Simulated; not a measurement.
Task: These are the eigenvalues of the occupied orbitals of an atom or ion with whole-number occupations (eV). Method: scalar-relativistic Kohn-Sham, PBEsol, spin-polarised, spherical densities, finite nucleus; Fermi nuclear charge, rms radius of each element as measured or else 0.836 A^(1/3) + 0.57 fm; computed with a radial shooting solver on a logarithmic mesh with Libxc functionals.

1s up: -95844.25
1s down: -95844.18
2s up: -17393.50
2s down: -17393.47
2p up: -14804.76
2p down: -14804.71
3s up: -4258.266
3s down: -4258.225
3p up: -3523.433
3p down: -3523.387
3d up: -2806.062
3d down: -2806.020
4s up: -1017.109
4s down: -1017.042
4p up: -776.3172
4p down: -776.2454
4d up: -507.6743
4d down: -507.5939
4f up: -213.7043
4f down: -213.6152
5s up: -205.4722
5s down: -205.2861
5p up: -135.9065
5p down: -135.7139
5d up: -58.7319
5d down: -58.2825
6s up: -38.1096
6s down: -36.0202
6p up: -24.0586

Which element is it, and in what charge state? The configuration may be excited. Open shells, if any, are filled with parallel spins first.

Result: Z = 85, astatine, charge +2: At2+ in [Hg] 6p3. The list shows which subshells hold electrons but not how many an open one holds; the 1s level, -3522.2 hartree, gives Z - s = 83.9 by -(Z - s)^2/2, which with screening and relativity narrows Z to a few neighbours, and the depths of the outer levels then fix element, charge and occupations together.

The calculation behind this took 0.28 s (wall time) on one thread (processor not recorded).
